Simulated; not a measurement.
Te0.75+, configuration [Kr] 4d10 5s2 5p(up 2, down 1.25) (fractional occupations, a model configuration).

All-electron calculation, scalar-relativistic Kohn-Sham, SCAN, spin-polarised, spherical densities, finite nucleus; meta-GGA in the generalised Kohn-Sham scheme; Fermi nuclear charge, rms radius 4.7423 fm. Program: a radial shooting solver on a logarithmic mesh with Libxc functionals.

Energy parts (hartree):
part                        energy
total                  -6795.38224
kinetic                 7119.82284
electron-nucleus      -16424.62296
Hartree                 2685.79408
exchange-correlation    -176.37620

Orbitals (lengths in bohr, moments of r in powers of bohr; r(max) is where P^2 peaks):
| orbital | occ. | eigenvalue (hartree) | r(max) | <r^4> |
|---|---|---|---|---|
| 1s up | 1 | -1164.613 | 0.01794 | 2.876e-06 |
| 1s down | 1 | -1164.613 | 0.01794 | 2.876e-06 |
| 2s up | 1 | -179.4443 | 0.1012 | 0.0004924 |
| 2s down | 1 | -179.4439 | 0.1012 | 0.0004924 |
| 2p up | 3 | -160.9725 | 0.08126 | 0.0003562 |
| 2p down | 3 | -160.9718 | 0.08126 | 0.0003562 |
| 3s up | 1 | -36.17318 | 0.2921 | 0.02124 |
| 3s down | 1 | -36.17256 | 0.2921 | 0.02124 |
| 3p up | 3 | -30.11745 | 0.2860 | 0.02245 |
| 3p down | 3 | -30.11658 | 0.2860 | 0.02245 |
| 3d up | 5 | -20.99489 | 0.2382 | 0.01999 |
| 3d down | 5 | -20.99391 | 0.2382 | 0.01998 |
| 4s up | 1 | -6.44890 | 0.7020 | 0.6467 |
| 4s down | 1 | -6.44697 | 0.7021 | 0.6467 |
| 4p up | 3 | -4.56296 | 0.7385 | 0.9080 |
| 4p down | 3 | -4.56125 | 0.7387 | 0.9065 |
| 4d up | 5 | -1.81122 | 0.8102 | 2.185 |
| 4d down | 5 | -1.80815 | 0.8103 | 2.153 |
| 5s up | 1 | -0.81567 | 1.779 | 35.33 |
| 5s down | 1 | -0.78679 | 1.769 | 34.85 |
| 5p up | 2 | -0.44784 | 2.109 | 80.95 |
| 5p down | 1.25 | -0.42076 | 2.144 | 85.14 |

The highest occupied level is 5p down at -11.449 eV. The density falls to 0.001 e/bohr^3 at r = 4.33 bohr. The electron density at the nucleus is 2.349e+05 e/bohr^3 (large components only). The spin density at the nucleus is -0.883 e/bohr^3 (1s -0.071, 2s 0.036, 3s 0.102, 4s 0.369, 5s -1.318). Summed over all electrons, <r^2> = 52.02 bohr^2, which gives a Langevin (diamagnetic) susceptibility term of -41.2 x 10^-6 cm^3/mol.

Timing: the run behind this needed 0.41 s on one thread (processor not recorded).
